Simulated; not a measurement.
Input (B3LYP-D3(BJ)/def2-TZVP):

Input:
```yaml
crystal:
  periodic: [false, false, false]
  atoms:
    - {symbol: Ga, position_ang: [0.77479442, 0.10042149, 0.00521556]}
    - {symbol: F, position_ang: [-0.54986344, 1.18983948, -1.07741820]}
    - {symbol: F, position_ang: [-0.18445059, -1.32742207, 1.08003862]}
basis:
  gaussian:
    orbitals: def2-TZVP
hamiltonian:
  xc: b3lyp
  dispersion: d3bj
total_charge: -1
relax: {f_tol: 0.002, max_steps: 150}
```

End of the output:

```
reference -57819.62642941 eV, -2124.8320797304 hartree; 25, 25 occupied and 85, 85 virtual orbitals, 715 factors
relax step   4: F+E_penalty+E_count = -57819.67359567 eV  Δ(F+E_penalty+E_count) = -2.623e-2 eV  max|allowed force component| = 2.291e-2 eV/Å  Δτ_max = 0.0676 Å  (29 SCF iters, accepted)
these checks for a lower state are left out or cut short: starts, cluster_reference, orbital_swaps, neighbouring_geometries, increment
integrals: 0.03 GiB planned
715 factors; their error is unknown
mean field: 0.31 GiB planned
mean field -57819.62643564 eV, -2124.8320799592 hartree, gradient 9.9e-6 eV, S^2 0.000000; 0 other end points of the search recorded, 0 dependent functions left out
the calculation of the forces begins
reference -57819.62661123 eV, -2124.8320864123 hartree; 25, 25 occupied and 85, 85 virtual orbitals, 715 factors
relax step   5: F+E_penalty+E_count = -57819.67385059 eV  Δ(F+E_penalty+E_count) = -2.549e-4 eV  max|allowed force component| = 4.658e-3 eV/Å  Δτ_max = 0.0098 Å  (29 SCF iters, accepted)
these checks for a lower state are left out or cut short: starts, cluster_reference, orbital_swaps, neighbouring_geometries, increment
integrals: 0.03 GiB planned
715 factors; their error is unknown
mean field: 0.31 GiB planned
mean field -57819.62645616 eV, -2124.8320807133 hartree, gradient 5.7e-5 eV, S^2 0.000000; 0 other end points of the search recorded, 0 dependent functions left out
the calculation of the forces begins
reference -57819.62663176 eV, -2124.8320871665 hartree; 25, 25 occupied and 85, 85 virtual orbitals, 715 factors
relax step   6: F+E_penalty+E_count = -57819.67385982 eV  Δ(F+E_penalty+E_count) = -9.229e-6 eV  max|allowed force component| = 7.408e-5 eV/Å  Δτ_max = 0.0015 Å  (20 SCF iters, accepted)
integrals: 0.03 GiB planned
715 factors; their error is unknown
mean field: 0.31 GiB planned
mean field evaluation 64: about -57819.6265 eV, gradient 3.5e-4 eV
mean field -57819.62645616 eV, -2124.8320807133 hartree, gradient 5.7e-5 eV, S^2 0.000000; 1 other end points of the search recorded, 0 dependent functions left out
the calculation of the forces begins
reference -57819.62663176 eV, -2124.8320871665 hartree; 25, 25 occupied and 85, 85 virtual orbitals, 715 factors
Total energy: -57819.67403542 eV, -2124.8338292190 hartree
Atom 0 at     0.835374     0.109365     0.005450 Å, force     0.000036     0.000006    -0.000001 eV/Å
Atom 1 at    -0.553256     0.999961    -0.918632 Å, force    -0.000028     0.000068    -0.000060 eV/Å
Atom 2 at    -0.241638    -1.146487     0.921018 Å, force    -0.000008    -0.000074     0.000061 eV/Å
Dipole moment:     0.319200     0.047286     0.001102 e Å
```
